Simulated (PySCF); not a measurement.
# Magnetisability: SMILES CO[SiH2]C[O][GeH3], C₂H₁₀GeO₂Si

Cartesian coordinates in Å; atom numbers follow the order of the lines, from 1:
```xyz
16

C     2.795   -0.661   -0.131
O     2.332    0.512    0.472
Si    0.778    1.098    0.316
C    -0.522    0.013    1.167
O    -1.769    0.637    0.916
Ge   -2.965   -0.142   -0.156
H     3.894   -0.689   -0.065
H     2.407   -1.569    0.369
H     2.520   -0.721   -1.202
H     0.781    2.451    0.932
H     0.399    1.180   -1.133
H    -0.475   -1.035    0.808
H    -0.347   -0.037    2.258
H    -4.143    0.835   -0.200
H    -2.335   -0.358   -1.547
H    -3.354   -1.505    0.455
```

Method: GIAO KT3/pcSseg-1 magnetisability, rotational g tensor and spin-rotation constants, non-relativistic, gas phase (PySCF). Geometry: PBE0-D3(BJ)/def2-SVP.

The calculation is non-relativistic, which matters for the atoms heavier than Zn.

Q: How diamagnetic is it, and how anisotropic?

A: Isotropic -1250 × 10⁻³⁰ J/T², or -75.3 × 10⁻⁶ cm³/mol; principal values -1352, -1274, -1123 × 10⁻³⁰ J/T², anisotropy 201 × 10⁻³⁰ J/T² (root of half the summed squared differences of the principal values). The susceptibility is in cgs units.

Q: Split it along the inertial axes a, b, c into diamagnetic and paramagnetic parts about the centre of mass, with the quadrupole moment.

A: 
```
axis  χ (10⁻⁶ cm³/mol)  diamagnetic (10⁻⁶ cm³/mol)  paramagnetic (10⁻⁶ cm³/mol)  summed x² of all electrons (Å²)  quadrupole Θ (D Å)
   a             -79.5                      -369.2                        289.6                            433.3               +0.62
   b             -77.4                     -1980.8                       1903.4                             53.5               -0.46
   c             -68.9                     -2065.2                       1996.4                             33.6               -0.16
```
Anisotropies 2χaa − χbb − χcc = -12.8 and 2χbb − χaa − χcc = -6.4 × 10⁻⁶ cm³/mol. Θ is traceless in Buckingham's convention.

Q: And the rotational g tensor?

A: 
```tsv
axis	rotational constant (GHz)	g	nuclear part	electronic part
a	5.2195	-0.0560	0.6542	-0.7102
b	0.5971	-0.0068	0.5271	-0.5339
c	0.5728	-0.0089	0.5284	-0.5373
```
Asymmetric top; isotopes 12C, 74Ge, 1H, 16O, 28Si; no vibrational averaging.

Run time: the PySCF run behind this (16 atoms in its input) took 65 s of wall time on one thread of Arm Neoverse N1, with a peak memory of 0.9 GiB. The host was shared, so the time is rough.
